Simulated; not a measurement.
Harmonic frequencies (cm⁻¹) at PBE0-D4/def2-TZVP from the program: 157, 194, 244, 271, 410, 550, 570, 777, 881, 953, 1008, 1012, 1056, 1078, 1194, 1249, 1366, 1410, 1460, 1466, 1687, 2588, 2668, 3054, 3115, 3172, 3180.

**Question.** Which molecule is it?
A. `B/C(C)=C/F`
B. `C=C(F)BC`
C. `CC1(S)OB1F`
D. `B/C=C(/C)F`

**Answer.** D.

Wall times of runs on species here: PBE0-D4/def2-TZVP vibrational analysis (4 runs), 59 s to 3.1 min each. They ran on 4 threads of various Arm Neoverse and Intel Xeon processors (where recorded). Some shared hosts; development build.
